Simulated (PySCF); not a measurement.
**How methods differ on the ionisation energy of Ac⁶⁵⁺**

Ac⁶⁵⁺ [Ar] 3d6 [3d3/2^4 3d5/2^2, M_J = 4] → Ac⁶⁶⁺ [Ar] 3d5 [3d3/2^4 3d5/2^1, M_J = 5/2], as a difference of total energies. Computed with PySCF 2.14 in an even-tempered Gaussian basis (15 s from 22 bohr⁻², ratio 2.8; 13 p from 29 bohr⁻², ratio 2.8; 8 d from 29 bohr⁻², ratio 2.8; 3 f from 96 bohr⁻², ratio 3), with the two-component X2C-1e Hamiltonian. Correlated levels: [Ne] frozen; the 72 highest virtual spinors dropped. "Screened" scales the spin-orbit matrix elements by Boettger's factors to mimic the two-electron term; Breit and QED terms are absent.

| method | ionisation energy (eV) |
| --- | --- |
| GHF (spin-free) | 7482.3 |
| GMP2 (spin-free) | 7483.3 |
| GHF (screened spin-orbit) | 7437.0 |
| GMP2 (screened spin-orbit) | 7436.7 |

Breit and QED terms and the two-electron picture change are absent.

The spin-free rows relax to the high-spin LS determinant and lack the spin-orbit shift.

The labels give the starting determinants; with spin-orbit coupling the two ends relaxed to ⟨J²⟩ = 20.00, ⟨L²⟩ = 13.76, ⟨S²⟩ = 2.74 and ⟨J²⟩ = 8.75, ⟨L²⟩ = 7.14, ⟨S²⟩ = 2.65.

For comparison: 7430 ± 30 eV (theoretical estimate listed by NIST; NIST Atomic Spectra Database, ionization energies).
